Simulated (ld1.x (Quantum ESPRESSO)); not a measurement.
**californium, TM: configuration errors across variants**

Cf (Z = 98), norm-conserving Troullier–Martins (Kleinman–Bylander form), made with ld1.x (Quantum ESPRESSO) 7.5 (PBE, scalar-relativistic). Core [Xe] 4f14 5d10, reference 5f9 6s2 6p6 6d0 7s0 7p0 (charge +3). Waves: 6p (bound): rc 1.75 bohr; 6d (bound, empty): rc 3.25 bohr; 5f (bound): rc 1.10 bohr; 6s (bound): rc 1.50 bohr. Local part: the s channel. Core correction: a·sin(br)/r model core, default radius (core density twice the valence density).

All-electron excitation energies from the reference (eV): (1) 5f10 6s2 6p6 6d0 7s2 7p0 -44.416; (2) 5f10 6s2 6p6 6d0 7s1 7p0 -37.823; (3) 5f10 6s2 6p6 6d0 7s0 7p0 -25.494; (4) 5f10 6s2 6p6 6d0 7s0 7p2 -37.615; (5) 5f10 6s2 6p6 6d0 7s0 7p1 -33.521; (6) 5f9 6s2 6p6 6d0 7s2 7p0 -34.434; (7) 5f10 6s2 6p6 6d0.5 7s1.5 7p0 -42.812.

2 further variants failed, have other tests or too few solved ones, and are left out.

Errors AE − PS in meV (a dash: test not solved or not reliable):

| change | (1) | (2) | (3) | (4) | (5) | (6) | (7) | bound ghosts |
| --- | --- | --- | --- | --- | --- | --- | --- | --- |
| base | +121 | +54 | -83 | -50 | -57 | +380 | +81 | none |
| wave 5f (bound): rc 1.10 bohr becomes 5f (bound): rc 0.88 bohr | +114 | +47 | -91 | -57 | -65 | +380 | +75 | none |
| wave 5f (bound): rc 1.10 bohr becomes 5f (bound): rc 1.02 bohr | +119 | +52 | -85 | -51 | -59 | – | +80 | none |
| wave 5f (bound): rc 1.10 bohr becomes 5f (bound): rc 1.16 bohr | +122 | +54 | -82 | -49 | -57 | +380 | +82 | none |
| wave 5f (bound): rc 1.10 bohr becomes 5f (bound): rc 1.48 bohr | +127 | +61 | -74 | -42 | -49 | +380 | +87 | none |

Give the same row for: wave 5f (bound): rc 1.10 bohr becomes 5f (bound): rc 1.64 bohr.

+132, +68, -66, -35, -42, +379, –; bound ghosts: none.

Timing: 6 timed runs behind this took 3.1 to 3.2 s of wall time each (median 3.2 s), on one thread (processor not recorded).
